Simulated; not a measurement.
Question: Ionisation ladder of einsteinium, from Es44+ to Es65+. Each ion is in the ground configuration listed by NIST, and IE = E(next ion) - E(this ion). Method: scalar-relativistic Kohn-Sham, LDA (Slater exchange, VWN5 correlation), spin-polarised, spherical densities, finite nucleus; open shells are filled with parallel spins first (spin-orbit coupling, left out, can overturn this in heavy ions); Fermi nuclear charge, rms radius 5.85 fm (estimated from 0.836 A^(1/3) + 0.57 fm); computed with a radial shooting solver on a logarithmic mesh with Libxc functionals.

| species | configuration | IE, Delta-SCF (eV) | -e(HOMO) (eV) | HOMO | <r> HOMO (bohr) |
|---|---|---|---|---|---|
| Es44+ | [Kr] 4d10 4f9 | 2208.1 | 2170.5 | 4f down | 0.283 |
| Es45+ | [Kr] 4d10 4f8 | 2285.7 | 2247.7 | 4f down | 0.281 |
| Es46+ | [Kr] 4d10 4f7 | ? | 2343.6 | 4f up | 0.278 |
| Es47+ | [Kr] 4d10 4f6 | 2463.0 | 2423.6 | 4f up | 0.275 |
| Es48+ | [Kr] 4d10 4f5 | 2544.4 | 2504.6 | 4f up | 0.273 |
| Es49+ | [Kr] 4d10 4f4 | 2626.7 | 2586.5 | 4f up | 0.271 |
| Es50+ | [Kr] 4d10 4f3 | 2709.9 | 2669.3 | 4f up | 0.269 |
| Es51+ | [Kr] 4d10 4f2 | 2794.0 | 2753.0 | 4f up | 0.267 |
| Es52+ | [Kr] 4d10 4f1 | 2878.9 | 2837.5 | 4f up | 0.265 |
| Es53+ | [Kr] 4d10 | 3329.5 | 3293.0 | 4d | 0.286 |
| Es54+ | [Kr] 4d9 | 3408.4 | 3371.7 | 4d down | 0.285 |
| Es55+ | [Kr] 4d8 | ? | 3450.9 | 4d down | 0.283 |
| Es56+ | [Kr] 4d7 | ? | 3530.3 | 4d down | 0.282 |
| Es57+ | [Kr] 4d6 | 3647.2 | 3610.1 | 4d down | 0.280 |
| Es58+ | [Kr] 4d5 | 3746.5 | 3708.4 | 4d up | 0.279 |
| Es59+ | [Kr] 4d4 | 3828.6 | 3790.3 | 4d up | 0.277 |
| Es60+ | [Kr] 4d3 | 3911.1 | 3872.6 | 4d up | 0.276 |
| Es61+ | [Kr] 4d2 | 3993.9 | 3955.3 | 4d up | 0.274 |
| Es62+ | [Kr] 4d1 | 4076.9 | 4038.2 | 4d up | 0.273 |
| Es63+ | [Kr] | ? | 4540.0 | 4p | 0.275 |
| Es64+ | [Ar] 3d10 4s2 4p5 | 4658.7 | 4621.8 | 4p down | 0.274 |
| Es65+ | [Ar] 3d10 4s2 4p4 | 4739.3 | 4703.0 | 4p down | 0.273 |

Estimate the withheld Delta-SCF values.

Answer: Es46+: 2382.5 eV (NIST 2300); Es55+: 3487.7 eV (NIST 3449); Es56+: 3567.3 eV (NIST 3535); Es63+: 4577.0 eV (NIST 4456).

Cost: 23 timed runs behind this took 0.17 to 0.24 s of wall time each (median 0.21 s), on one thread (processor not recorded).
